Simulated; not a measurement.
Species: Re III. Configuration: [Xe] 4f14 5d4 5f1 (not the ground configuration).

Calculated with a radial shooting solver on a logarithmic mesh with Libxc functionals: Dirac Kohn-Sham, PBE, spin-unpolarised, spherical densities, point nucleus; open shells fill j = l - 1/2 first.

Energy parts (eV):
part                       energy
total                  -454872.05
kinetic                 514543.95
electron-nucleus      -1136433.14
Hartree                 176056.82
exchange-correlation     -9039.67

Orbitals (lengths in bohr, moments of r in powers of bohr; <r^-3> diverges for s and p1/2):
orbital  occ.  eigenvalue (eV)      <r>   <r^-3>  small-component weight
1s1/2       2        -71587.02  0.01803        -                8.03e-02
2s1/2       2        -12422.36  0.07557        -                1.82e-02
2p1/2       2        -11885.83  0.06246        -                1.83e-02
2p3/2       4        -10445.97  0.07054    17100                1.65e-02
3s1/2       2        -2893.968   0.1969        -                6.02e-03
3p1/2       2        -2654.849   0.1870        -                5.96e-03
3p3/2       4        -2342.151   0.2019     3891                5.43e-03
3d3/2       4        -1941.285   0.1765    674.2                5.32e-03
3d5/2       6        -1873.421   0.1811    570.6                5.17e-03
4s1/2       2        -622.6450   0.4404        -                1.99e-03
4p1/2       2        -522.9335   0.4450        -                1.90e-03
4p3/2       4        -449.9871   0.4784    908.6                1.70e-03
4d3/2       4        -286.4805   0.4934    138.6                1.50e-03
4d5/2       6        -273.0043   0.5048    114.8                1.45e-03
5s1/2       2        -108.5830    1.034        -                4.58e-04
5p1/2       2         -78.3651    1.131        -                3.82e-04
5p3/2       4         -67.2534    1.228    136.2                3.27e-04
4f5/2       6         -67.2369   0.5755    21.59                1.05e-03
4f7/2       8         -64.7233   0.5842    20.55                1.03e-03
5d3/2       4         -27.7396    1.669    11.50                1.76e-04
5d5/2       0         -26.6515    1.717    9.331                1.67e-04
6s1/2       0         -23.9024    2.586        -                8.21e-05
6p1/2       0         -17.4460    3.060        -                5.93e-05
6p3/2       0         -16.0333    3.297    17.59                5.20e-05
5f5/2       1          -6.3523    5.346  0.07799                1.30e-05
5f7/2       0          -6.3446    5.358  0.07754                1.30e-05

The highest occupied level is 5f5/2 at -6.352 eV. The configuration is held as typed, so some empty levels lie below it. The density falls to 0.001 e/bohr^3 at r = 4.23 bohr. Summed over all electrons, <r^2> = 69.01 bohr^2, which gives a Langevin (diamagnetic) susceptibility term of -54.7 x 10^-6 cm^3/mol.

Timing: the run behind this took 0.29 s of wall time on one thread (processor not recorded).
